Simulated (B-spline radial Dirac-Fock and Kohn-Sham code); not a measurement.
# Compton profile of Po²⁺

System: polonium as Po²⁺, configuration [Xe] 4f14 5d10 6s1 6p3 (an excited configuration).

Input file task.json (cfg lists n, l and occupation; rrms is the nuclear radius in fm):

```json
{"items": [{
  "Z": 84,
  "q": 2,
  "cfg": [[1, 0, 2], [2, 0, 2], [2, 1, 6], [3, 0, 2], [3, 1, 6], [3, 2, 10], [4, 0, 2], [4, 1, 6], [4, 2, 10], [4, 3, 14], [5, 0, 2], [5, 1, 6], [5, 2, 10], [6, 0, 1], [6, 1, 3]],
  "A": 209,
  "rrms": 5.5628,
  "do": ["scatter"],
  "s": [0.0, 0.08, 0.09, 0.11, 0.14, 0.16, 0.2, 0.24, 0.29, 0.35, 0.43, 0.51, 0.62, 0.75, 0.91, 1.1, 1.34, 1.62, 1.95, 2.37, 2.86, 3.46, 4.19],
  "pz": [0, 0.1, 0.14, 0.2, 0.29, 0.41, 0.58, 0.82, 1.2, 1.6, 2.3, 3.3, 4.7, 6.7, 9.5, 13.0, 19.0, 27.0, 38.0, 54.0, 77.0],
  "hv_scatter": [10000, 17479.3, 20000, 30000, 100000, 200000, 500000, 1000000]
}]}
```

Run with: `python xray_run.py task.json out`

Level of theory: the impulse approximation on Dirac-Fock orbitals of the configuration average with a finite nucleus; a radial atomic solver. pz is in atomic units of momentum; subshell profiles are per electron, for a selection of subshells; open shells are spread over both j values by their weights.

```tsv
pz	J total	J 4p1/2	J 4f5/2	J 5d3/2	J 6p3/2
0.58	8.473	0.0848	0.0573	0.194	0.426
0.82	7.604	0.0847	0.0573	0.192	0.229
1.2	6.607	0.0844	0.0573	0.182	0.0541
1.6	5.863	0.0835	0.0573	0.159	0.0212
2.3	4.565	0.0800	0.0571	0.0985	0.0175
3.3	3.283	0.0694	0.0560	0.0322	0.00474
4.7	2.522	0.0469	0.0510	0.00630	0.00141
6.7	1.763	0.0187	0.0378	0.00476	0.000928
9.5	1.029	0.00610	0.0195	0.00203	0.000171
13	0.6031	0.00541	0.00718	0.000420	0.000124
19	0.2930	0.00192	0.00119	0.000288	3.57e-05
27	0.1335	0.000357	0.000126	0.000135	8.37e-06
38	0.05590	0.000300	8.88e-06	2.82e-05	6.67e-06
54	0.02115	0.000137	< 1e-6	3.18e-06	2.18e-06
77	0.007659	3.33e-05	< 1e-6	< 1e-6	< 1e-6
```

Q: What is the peak value J(0), and which subshell contributes most to it?

A: J(0) = 9.590. The 6p3/2 subshell gives the largest part, 13 %.

Mean momentum ⟨p⟩ by subshell (a.u.): 1s1/2 94.3, 2s1/2 33.6, 2p1/2 44.0, 2p3/2 37.2, 3s1/2 16.9, 3p1/2 20.1, 3p3/2 18.1, 3d3/2 21.7, 3d5/2 21.0, 4s1/2 8.85, 4p1/2 9.96, 4p3/2 9.10, 4d3/2 10.2, 4d5/2 9.87, 4f5/2 10.5, 4f7/2 10.3, 5s1/2 4.01, 5p1/2 4.28, 5p3/2 3.88, 5d3/2 3.71, 5d5/2 3.57, 6s1/2 1.49, 6p1/2 1.44, 6p3/2 1.29.

Values without a named source are computed, but for edge energies of neutral atoms, which are taken from tables.
